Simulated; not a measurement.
`CO[SiH](Br)O[SiH3]` + `CCB(O)S` → `CCB(S)O[SiH3]` + `CO[SiH](O)Br`  (ligand exchange at the Si–O bond)

Gas-phase electronic energies from the program, PBE0-D4/def2-TZVP geometries. CBS: MP2 limit from def2 TZ/QZ plus the TZ coupled-cluster correction, frozen cores. Functionals use def2-TZVPP. B3LYP here is the variant with VWN-RPA as its local correlation; programs differ in this. For Br outer-core shells are correlated without core-valence functions, which leaves a few kJ/mol of doubt a bond. Scalar relativity is left out up to krypton. One conformer a species, not always the lowest.

**Question.** Is it downhill or uphill in electronic energy at CCSD(T)/CBS, and by how much? (Estimate.)

**Answer.** The program gave: Uphill: ΔE = +4.3 kcal/mol.

**Question.** What do these levels give: PBE-D4, ωB97X-V, r2SCAN, B3LYP, HF/def2-QZVPP, SCS-MP2/def2-QZVPP? (Estimate.)

**Answer.** Computed: PBE-D4 3.8, ωB97X-V 4.3, r2SCAN 4.2, B3LYP 4.3, HF/def2-QZVPP 5.2, SCS-MP2/def2-QZVPP 4.5 kcal/mol.

Largest T1 diagnostic among the species: 0.012.

In def2-TZVPP, CCSD(T) changes the Hartree–Fock value by −0.7 kcal/mol (the triples alone add −0.2 kcal/mol) and MP2 changes it by −0.9 kcal/mol.

Wall times of runs on species here (10 to 15 atoms): PBE-D4/def2-TZVPP single point (4 runs), 2.7 to 8 s each on 2 to 4 threads, plus one NVIDIA H100 GPU for 2 of the runs; PBE0-D4/def2-TZVP vibrational analysis, 3 min on 4 threads. They ran on AMD EPYC 7R13 or Arm Neoverse V1. The hosts and some GPUs were shared, and the program was a development build.
